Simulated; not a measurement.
The tungsten ion W64+, configuration [He] 2s2 2p5.5 3s0.5 (fractional occupations, a model configuration). Method: Dirac Kohn-Sham, Wu-Cohen GGA, spin-unpolarised, spherical densities, finite nucleus; open shells are shared between the two j in proportion to 2j + 1; Fermi nuclear charge, rms radius 5.3658 fm; computed with a radial shooting solver on a logarithmic mesh with Libxc functionals.

Normalised radial functions P(r) = r R(r) (large component), r in bohr:

| r | 1s1/2 | 2p1/2 | 3p3/2 |
|---|---|---|---|
| 0.001983 | 2.8834 | 0.1418 | 0.0238 |
| 0.002753 | 3.5910 | 0.2093 | 0.0435 |
| 0.003791 | 4.3549 | 0.3105 | 0.0774 |
| 0.005221 | 5.1313 | 0.4653 | 0.1358 |
| 0.00719 | 5.8110 | 0.6996 | 0.2334 |
| 0.009981 | 6.2375 | 1.0556 | 0.3945 |
| 0.01374 | 6.1933 | 1.5454 | 0.6315 |
| 0.01893 | 5.5439 | 2.1801 | 0.9533 |
| 0.02628 | 4.2675 | 2.9162 | 1.3291 |
| 0.03618 | 2.7097 | 3.5411 | 1.6047 |
| 0.04983 | 1.3132 | 3.7880 | 1.5324 |
| 0.06862 | 0.4391 | 3.3932 | 0.8156 |
| 0.09526 | 0.0841 | 2.3472 | -0.6264 |
| 0.1312 | 0.0082 | 1.1598 | -2.1088 |
| 0.1807 | 0.0003 | 0.3575 | -2.6052 |
| 0.2508 | 0.0000 | 0.0544 | -1.7476 |
| 0.3454 | 0.0000 | 0.0035 | -0.6120 |
| 0.4756 | 0.0000 | 0.0001 | -0.0930 |

1s1/2: eigenvalue -75197 eV, 0 radial nodes, <r> = 0.0183 bohr, 90 % of the charge inside 0.0334 bohr. 2p1/2: eigenvalue -16963.9 eV, 0 radial nodes, <r> = 0.0623 bohr, 90 % of the charge inside 0.103 bohr. 3p3/2 (empty): eigenvalue -6696.0 eV, 1 radial node at r = 0.0838 bohr, <r> = 0.180 bohr, 90 % of the charge inside 0.267 bohr.

Run time: the calculation behind this needed 0.05 s of wall time on one thread of Arm Neoverse V2. The host was shared with other jobs.
